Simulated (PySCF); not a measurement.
# Field gradients at the hydrogen positions

Compound: AlH2(OEt), C2H7AlO.
Geometry (PBE0-D3(BJ)/def2-SVP, Å), atoms numbered from 1 in this order:
```
atom  x, y, z in Å
Al1    0.930    1.709   -1.120
H2     2.252    1.869   -1.970
H3    -0.302    2.711   -1.160
O4     0.868    0.359   -0.088
C5    -0.032   -0.186    0.829
C6    -0.706   -1.424    0.274
H7     0.519   -0.450    1.751
H8    -0.802    0.554    1.126
H9    -1.358   -1.889    1.030
H10   -1.321   -1.176   -0.605
H11    0.049   -2.163   -0.036
```

Level: PBE0/pcSseg-1 (pcSseg-2 on Al) (PySCF, non-relativistic); Q(2H) = 0.00286 b; rigid geometry, the same for H and D, with no vibrational averaging.

Problem. Rank these positions by the coupling χzz of a deuteron there, largest first.
A. H9 (hydrogen on carbon)
B. H2 (hydrogen on aluminium)
C. H7 (hydrogen on carbon)

Solution. A (196 kHz), C (184 kHz), B (70 kHz).

Problem. Give the electric field gradient Vzz (the principal value of largest size), its asymmetry and the 2H coupling at each hydrogen.

Solution. 
```csv
atom,bonded to,bond length (Å),Vzz (au),η,χzz (kHz)
H2,Al1,1.580,0.1042,0.05,70
H3,Al1,1.589,0.1005,0.04,68
H7,C5,1.106,0.2739,0.05,184
H8,C5,1.109,0.2681,0.08,180
H9,C6,1.101,0.2916,0.03,196
H10,C6,1.102,0.2910,0.03,196
H11,C6,1.100,0.2915,0.02,196
```

Problem. Average by the element that carries the hydrogen.

Solution. on Al: 69 kHz over 2 positions, mean bond length 1.584 Å; on C: 190 kHz over 5 positions, mean bond length 1.103 Å.

Problem. How does χzz go with the bond length over the 5 C–H bonds?

Solution. A straight-line fit has a slope of -20.9 kHz for each 0.01 Å, with a correlation coefficient of -0.99, over lengths from 1.100 to 1.109 Å. The longer bonds have the smaller couplings here.

Problem. A static deuteron (I = 1) shows a doublet split by (3/2)χ, (3/4)χ(1 + η) and (3/4)χ(1 − η) with the field along z, y and x of the gradient. What are these for H8?

Solution. With |χ| = 180.2 kHz and η = 0.076: 270, 145 and 125 kHz, to first order and without motion.

Isolated species at its PBE0-D3(BJ)/def2-SVP geometry (one conformer only). With a basis this small, the couplings can be 20 % off.

Time and hardware: the PBE0/pcSseg-1 Al:pcSseg-2 NMR shielding run behind this (11 atoms in its input) took 9.6 s on one thread of Arm Neoverse V2, with a peak memory of 0.63 GiB. The host was shared, so the time is rough.
